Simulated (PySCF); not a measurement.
# Rn⁵⁹⁺: ionisation energy

Rn⁵⁹⁺ [Ar] 3d9 [3d3/2^4 3d5/2^5, M_J = 5/2] → Rn⁶⁰⁺ [Ar] 3d8 [3d3/2^4 3d5/2^4, M_J = 4], as a difference of total energies. Computed with PySCF 2.14 in an uncontracted even-tempered set (15 s from 18 bohr⁻², ratio 2.8; 13 p from 24 bohr⁻², ratio 2.8; 8 d from 24 bohr⁻², ratio 2.8; 3 f from 85 bohr⁻², ratio 3), with the two-component X2C-1e Hamiltonian. Correlated levels: [Ne] frozen; the 72 highest virtual spinors dropped. "Screened" scales the spin-orbit matrix elements by Boettger's factors to mimic the two-electron term; Breit and QED terms are absent.

```tsv
method	ionisation energy (eV)
GHF (spin-free)	6375.4
GMP2 (spin-free)	6376.8
GHF (screened spin-orbit)	6321.2
GMP2 (screened spin-orbit)	6322.6
```

Breit and QED terms and the two-electron picture change are absent.

The spin-free rows relax to the high-spin LS determinant and lack the spin-orbit shift.

The labels give the starting determinants; with spin-orbit coupling the two ends relaxed to ⟨J²⟩ = 8.75, ⟨L²⟩ = 6.12, ⟨S²⟩ = 0.87 and ⟨J²⟩ = 20.00, ⟨L²⟩ = 13.37, ⟨S²⟩ = 1.81.

For comparison: 6318 ± 7 eV (theoretical estimate listed by NIST; NIST Atomic Spectra Database, ionization energies).
